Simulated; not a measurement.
A set of 12 reactions (group exchange), with CCSD(T)/CBS values in kJ/mol:

| reaction | ΔE |
| --- | --- |
| `N[SiH]([SiH3])BF` + `F[C@H]1O[C@@H]1Cl` → `N[SiH](Cl)BF` + `F[C@H]1O[C@H]1[SiH3]` | -162.5 |
| `P[SiH2][SeH]` + `COCF` → `COC[SeH]` + `F[SiH2]P` | -74.6 |
| `[SiH3]I` + `[OH][AlH][Cl]` → `[OH][Al]([SiH3])[Cl]` + HI | 75.6 |
| `O=[CH][GeH2][AlH2]` + `COC(C)=N` → `C[O][GeH2][AlH2]` + `CC(=N)C=O` | -22.8 |
| `FC[BH][SnH3]` + `NC1(F)C=N1` → `N[BH][SnH3]` + `FCC1(F)C=N1` | -164.1 |
| `[SiH3]CC1=C[Te]1` + `[CH3][GaH2]` → `[SiH3]C[CH2][GaH2]` + `C1=C[Te]1` | 42.2 |
| `[Br][SnH3]` + `COC=N` → `CO[C](=N)[SnH3]` + HBr | 141.9 |
| `C=[C](O)[Al]([F])[F]` + `C[S][AlH2]` → `[F][Al]([F])[S][AlH2]` + `C=C(C)O` | -178.4 |
| `CBO[SiH2]F` + `C=S` → `F[SiH2]C=S` + `CBO` | 102.4 |
| `N#C[Si](F)(F)Cl` + `C[Se]C` → `C[Se]CC#N` + `F[SiH](F)Cl` | 33.9 |
| `P[SiH2][SeH]` + `[CH2]1[CH2][GeH2]1` → `[SeH][CH]1[CH2][GeH2]1` + `[SiH3]P` | 104.3 |
| `CC#[C][GeH3]` + `CCSCS` → `SC[S][GeH3]` + `CC#CCC` | -42.4 |

Program: an electronic-structure code. Geometries: PBE0-D4/def2-TZVP. ΔE: electronic, gas phase. CCSD(T)/CBS adds triple-zeta CCSD(T) − MP2 to the extrapolated MP2 energy (def2 sets, frozen cores). This one scheme is used for every species. DFT in def2-TZVPP. B3LYP here is the variant with VWN-RPA as its local correlation; programs differ in this. def2 core potentials past Kr. For Br, Ga, Ge, I, Se, Sn, Te outer-core shells are correlated without core-valence functions, which leaves a few kJ/mol of doubt a bond. Scalar relativity is left out up to krypton. Each species was taken in one conformer, which may not be the lowest. Close contacts that the SMILES don't draw, and that count in the energies: Al···F 1.99 Å in `[F][Al]([F])[S][AlH2]`.

(1) Give the mean, mean absolute and largest difference (level minus CCSD(T)/CBS, kJ/mol) for: r2SCAN-D4, PBE0-D4, B3LYP-D4, B2PLYP, r2SCAN, PBE0, B3LYP, SCS-MP2/def2-TZVPP, CCSD/def2-TZVPP, HF/def2-QZVPP, MP2/def2-QZVPP, SCS-MP2/def2-QZVPP, HF/CBS(def2), CCSD/CBS(def2). (Estimate.)

The largest T1 diagnostic in the set is 0.016, for `C=S` (customary mark 0.02).

CCSD(T)/CBS is a level of theory with its own doubt, and the functionals carry their triple-zeta basis error, so these figures describe this set and don't rank the functionals.

Answers

(1) The program gave:
```json
{"level": "r2SCAN-D4", "mean": "1.9", "mean absolute": "5.5", "largest": "12.6"}
{"level": "PBE0-D4", "mean": "1.8", "mean absolute": "7.8", "largest": "17.3"}
{"level": "B3LYP-D4", "mean": "1.8", "mean absolute": "5.0", "largest": "14.8"}
{"level": "B2PLYP", "mean": "1.3", "mean absolute": "2.5", "largest": "9.1"}
{"level": "r2SCAN", "mean": "2.1", "mean absolute": "5.6", "largest": "12.8"}
{"level": "PBE0", "mean": "2.5", "mean absolute": "8.1", "largest": "17.5"}
{"level": "B3LYP", "mean": "3.1", "mean absolute": "5.5", "largest": "15.8"}
{"level": "SCS-MP2/def2-TZVPP", "mean": "-1.1", "mean absolute": "4.4", "largest": "-7.9"}
{"level": "CCSD/def2-TZVPP", "mean": "-0.7", "mean absolute": "2.3", "largest": "-7.1"}
{"level": "HF/def2-QZVPP", "mean": "7.0", "mean absolute": "10.7", "largest": "32.5"}
{"level": "MP2/def2-QZVPP", "mean": "-0.8", "mean absolute": "4.3", "largest": "11.7"}
{"level": "SCS-MP2/def2-QZVPP", "mean": "-0.2", "mean absolute": "4.5", "largest": "9.3"}
{"level": "HF/CBS(def2)", "mean": "7.0", "mean absolute": "10.8", "largest": "32.7"}
{"level": "CCSD/CBS(def2)", "mean": "0.8", "mean absolute": "1.8", "largest": "5.6"}
```

Wall-clock times of runs on species here (2 to 13 atoms): PBE0-D4/def2-TZVPP single point (47 runs), 0.35 to 7.5 s each on 2 to 4 threads; B3LYP-D4/def2-TZVPP single point (47 runs), 0.4 to 12 s each on 2 to 4 threads; CCSD(T)/def2-QZVPP single point (5 runs), 2.6 s to 3.2 min each on 2 threads, plus one NVIDIA H100 GPU for one of the runs; MP2/def2-QZVPP single point (42 runs), 6.5 to 58 s each on 2 to 4 threads; PBE0-D4/def2-TZVP vibrational analysis (31 runs), 3.5 s to 4.6 min each on 2 to 4 threads; CCSD(T)/def2-TZVPP single point (47 runs), 0.8 s to 9.5 min each on 2 to 4 threads, plus one NVIDIA H100 GPU for one of the runs. They ran on various AMD EPYC, Arm Neoverse and Intel Xeon processors (where recorded). Some hosts and some GPUs were shared, so the times are rough. The program was a development build.
